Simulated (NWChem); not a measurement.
Program: NWChem. System: C2HCl2, charge 1, spin multiplicity 3, at the geometry of a parent with another charge or spin, in a state set for the comparison that need not be this species' ground state. Its SCF solution wasn't tested for a lower state. Level: UMP2/def2-TZVP, 12 core orbitals frozen.

Input file:

```
start mol
memory heap 200 mb stack 900 mb global 1100 mb
charge 1
geometry units angstroms nocenter noautoz
  Cl    -1.834698     0.142958     0.000000
  C     -0.413194     1.016152     0.000000
  C      0.890275     0.757998     0.000000
  Cl     1.569821    -0.861095     0.000000
  H      1.640428     1.563436     0.000000
  symmetry group Cs
end
basis spherical
  * library def2-tzvp
end
scf
  uhf
  nopen 2
  maxiter 100
  thresh 1e-7
  semidirect memsize 60000000 filesize 0
  # guess.movecs holds the orbitals of an unrestricted PBE0 run
  vectors input guess.movecs output mol.movecs
end
mp2
  freeze core 12
end
task mp2 energy
```

NWChem printed:

```
             Northwest Computational Chemistry Package (NWChem) 7.3.0
             --------------------------------------------------------

                                NWChem Input Module
                                -------------------

 Scaling coordinates for geometry "geometry" by  1.889725989
 (inverse scale =  0.529177249)

 Turning off AUTOSYM since
 SYMMETRY directive was detected!

                             Geometry "geometry" -> ""
                             -------------------------

 Output coordinates in angstroms (scale by  1.889725989 to convert to a.u.)

  No.       Tag          Charge          X              Y              Z
 ---- ---------------- ---------- -------------- -------------- --------------
    1 Cl                  17.0000    -1.83469800     0.14295800     0.00000000
    2 C                    6.0000    -0.41319400     1.01615200     0.00000000
    3 C                    6.0000     0.89027500     0.75799800     0.00000000
    4 Cl                  17.0000     1.56982100    -0.86109500     0.00000000
    5 H                    1.0000     1.64042800     1.56343600     0.00000000

 Effective nuclear repulsion energy (a.u.)     170.0887310044

            Nuclear Dipole moment (a.u.)
            ----------------------------
        X                 Y               Z
 ---------------- ---------------- ----------------
     0.0000094486     0.0000132281     0.0000000000

      Symmetry information
      --------------------

 Group name             Cs
 Group number              2
 Group order               2
 No. of unique centers     5

      Symmetry unique atoms

     1    2    3    4    5


 Summary of "ao basis" -> "" (spherical)
 ------------------------------------------------------------------------------
       Tag                 Description            Shells   Functions and Types
 ---------------- ------------------------------  ------  ---------------------
 *                         def2-tzvp                  on all atoms

 Summary of "ao basis" -> "ao basis" (spherical)
 ------------------------------------------------------------------------------
[...]
  AO/Fock/Back tols     =   1.0D-09  1.0D-09  1.0D-09

 GA uses MA = F    GA memory limited = T

 Available:
  local mem=  1.26D+08
 global mem=  1.44D+08
 local disk=  0.00D+00
  mp2_memr nvloc                   118
  nvloc new                   118
   1 passes of  12:        5242880                     111906                  46782351.
   1 passes of  12: M    126148802           G      144138872           F     120905922.

 Semi-direct pass number   1 of   1  for UHF alpha       at        7.9s
  vrange nnbf                  9710
  mp2_eaftype                   178  avail_ma_in_mb                  1099
 EAF : mp2_eaftype filesize         178   23391176.
  mp2_eaf for mointskh                    178
Node 0 wrote    110.0 Mb in      0.1 s     Agg I/O rate:  1592.5 Mb/s
 Done moints_semi at       13.5s
  mp2_eaftype                   178  avail_ma_in_mb                   921
 EAF : mp2_eaftype filesize         178   23391176.
  mp2_eaf for kh                   178
 Done maket at       13.8s
 Done multipass loop at       13.8s

 GA uses MA = F    GA memory limited = T

 Available:
  local mem=  1.26D+08
 global mem=  1.44D+08
 local disk=  0.00D+00
  mp2_memr nvloc                   120
  nvloc new                   120
   1 passes of  10:        5242880                     101110                  39651327.
   1 passes of  10: M    126148802           G      144138872           F     120905922.

 Semi-direct pass number   1 of   1  for UHF beta        at       13.8s
  vrange nnbf                  9710
  mp2_eaftype                   151  avail_ma_in_mb                  1099
 EAF : mp2_eaftype filesize         151   19825664.
  mp2_eaf for mointskh                    151
Node 0 wrote     93.2 Mb in      0.1 s     Agg I/O rate:   855.6 Mb/s
 Done moints_semi at       19.2s
  mp2_eaftype                   151  avail_ma_in_mb                   948
 EAF : mp2_eaftype filesize         151   19825664.
  mp2_eaf for kh                   151
 Done maket at       19.4s
 Done multipass loop at       19.4s

          -------------------------------------------
          SCF energy                -994.947140791560
          Correlation energy          -0.612636874851
          Singlet pairs                0.000000000000
          Triplet pairs                0.000000000000
          Total MP2 energy          -995.559777666411
          -------------------------------------------

          ---------------------------------------------------
                    Spin Component Scaled (SCS) MP2
          Same spin pairs                     -0.158777580683
          Same spin scaling factor             0.333333333333
          Opposite spin pairs                 -0.453859294168
          Opposite spin scaling fact.          1.200000000000
          SCS-MP2 correlation energy          -0.597557013229
          Total SCS-MP2 energy              -995.544697804789
          ---------------------------------------------------

 -----------------------
 Performance information
 -----------------------

 Timer overhead =  9.61D-08 seconds/call

               Nr. of calls         CPU time (s)                 Wall time (s)                GFlops
             ---------------    -------------------     ------------------------------   -------------------
Name         Min   Avg   Max    Min     Avg     Max     Min     Avg     Max   Mx/calls   Min     Max     Sum
mp2: moin     2     2     2    11.     11.     11.      11.     11.     11.     5.5      0.0     0.0     0.0
mp2: make     2     2     2   0.51    0.51    0.51     0.51    0.51    0.51    0.25      0.0     0.0     0.0
mp2: tota     1     1     1    12.     12.     12.      12.     12.     12.     12.      0.0     0.0     0.0

 The average no. of pstat calls per process was 5.00D+00
 with a timing overhead of 4.80D-07s

 Task  times  cpu:       19.4s     wall:       19.4s

 Total times  cpu:       19.4s     wall:       19.4s
```
